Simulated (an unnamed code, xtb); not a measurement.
# A geometry optimisation of CH3Cl2Ga with r2SCAN-D4/def2-SVP

The starting geometry of this gas-phase singlet has its atoms placed at random.

```xyz
7

C    -0.3712    1.3560    1.7901
Cl   -1.0122   -0.2906   -0.1007
Cl   -1.1002   -1.1074    1.6495
Ga    0.7678    0.7954   -0.1512
H    -0.0214   -0.2928    1.2908
H     0.5617   -0.8052    0.3962
H     0.2840    2.1914    0.6926
```

Problem. One run relaxed it with r2SCAN-D4/def2-SVP. What is a likely outcome?

Solution. It ends as a structure given below by its coordinates. Distances that change by over a tenth: Cl2–Ga4 (2.09 → 2.78 Å), Cl2–H5 (1.71 → 2.40 Å), Cl2–H6 (1.73 → 3.64 Å), Ga4–H5 (1.97 → 2.64 Å). Contacts that open: Cl2–Cl3 (1.93 → 4.09 Å), Cl3–H5 (1.40 → 3.51 Å), Ga4–H7 (1.70 → 2.66 Å). Contacts that close: C1–Cl2 (2.59 → 1.84 Å), C1–Ga4 (2.32 → 1.96 Å), C1–H5 (1.76 → 1.10 Å), C1–H7 (1.53 → 1.10 Å), Cl3–Ga4 (3.22 → 2.16 Å).

The energy falls by 16.91 eV over 21 steps:

```tsv
step	E − E(last) (eV)
1	16.907
3	9.854
5	6.665
8	3.763
10	2.380
12	0.803
14	0.125
17	0.013
19	0.001
21	0.000
```

Final geometry (Å):

```yaml
atoms:
  - { symbol: C, position_ang: [-0.4049, 1.1677, 0.9689] }
  - { symbol: Cl, position_ang: [-1.5504, 0.8854, -0.4382] }
  - { symbol: Cl, position_ang: [-0.2205, -2.1440, 1.9698] }
  - { symbol: Ga, position_ang: [0.5310, -0.5422, 0.7367] }
  - { symbol: H, position_ang: [-1.0171, 1.2707, 1.8739] }
  - { symbol: H, position_ang: [1.6250, -0.8849, -0.3036] }
  - { symbol: H, position_ang: [0.1453, 2.0943, 0.7597] }
```

From the same start GFN2-xTB reaches the same bonding as this run.

From so rough a start the end depends on the optimiser's path, so another program may land elsewhere. The end wasn't checked by frequencies. Run with the unnamed code, 77 s on 1 thread of Intel(R) Xeon(R) Processor @ 2.70GHz, with other jobs on the host.
